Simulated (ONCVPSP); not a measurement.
## Logarithmic derivatives: Ca, ONCV

```json
{
 "Element": "calcium (Ca)",
 "Generator": "ONCVPSP 4.0.1",
 "Type": "optimised norm-conserving Vanderbilt (ONCV)",
 "Functional": "PBEsol",
 "Relativity": "scalar-relativistic",
 "Frozen core": "[Ne]",
 "Valence charge": "10",
 "Reference configuration": "3s2 3p6 (charge +2)",
 "Partial waves": "3s: rc 1.85 bohr, ncon 4, nbas 7, qcut 6.3 1/bohr, 1 projector; 3p: rc 1.85 bohr, ncon 5, nbas 10, qcut 7.8 1/bohr, 2 projectors, debl 1.2 Ha; d scattering state at 0.41 Ha: rc 1.85 bohr, ncon 4, nbas 8, qcut 4.9 1/bohr, 2 projectors, debl 0.8 Ha",
 "Local potential": "polynomial inside 1.25 bohr (lpopt 5, dvloc0 0 Ha)",
 "Core correction": "Teter function, fcfact 2, rcfact 1.55"
}
```

In the p channel the program set the typed energies aside and used -1.580, 0.250 Ha. In the d channel the program set the typed energies aside and used -0.583, 0.217 Ha.

The phase is arctan(r·R′/R) of the radial function R(r), unwrapped; energies in Ha, scanned from -4 to 5 Ha. A pole is an energy at which the radial function vanishes at the test radius. The pseudo phase is shifted by a multiple of π to meet the all-electron one at the reference energy, and phase errors are pseudo minus all-electron; the curves can meet again beyond the range given. Levels narrower than the energy grid can be missing from the lists of poles.

```csv
channel,radius (bohr),reference energy (Ha),"poles, all-electron","poles, pseudo",unbroken range about the reference energy with phases within 0.05 rad,phase error 1 Ha above the reference energy (rad)
s,1.88,-2.28,"-1.93, 4.44","-1.93, 1.87",below -0.8,-0.017
p,1.88,-1.58,"-1.10, 4.87","-1.10, 4.82",the whole range,-0.000
d,1.88,-0.58,"0.10, 4.97","0.10, 4.58",below 1.6,-0.000
```

Phases in the p channel:

| E (Ha) | all-electron | pseudo |
| --- | --- | --- |
| -3.98 | 1.260 | 1.260 |
| -3.50 | 1.206 | 1.206 |
| -3.02 | 1.111 | 1.111 |
| -2.54 | 0.886 | 0.886 |
| -2.06 | -0.025 | -0.025 |
| -1.58 | -1.255 | -1.255 |
| -1.10 | -1.573 | -1.573 |
| -0.62 | -1.727 | -1.727 |
| -0.14 | -1.869 | -1.869 |
| 0.34 | -2.080 | -2.080 |
| 0.82 | -2.555 | -2.555 |
| 1.30 | -3.533 | -3.534 |
| 1.78 | -4.148 | -4.149 |
| 2.26 | -4.387 | -4.388 |
| 2.74 | -4.505 | -4.506 |
| 3.22 | -4.577 | -4.578 |
| 3.70 | -4.628 | -4.629 |
| 4.18 | -4.666 | -4.668 |
| 4.66 | -4.699 | -4.702 |

Cost: the ONCVPSP run behind this needed 6 s (wall time) on one thread (processor not recorded).
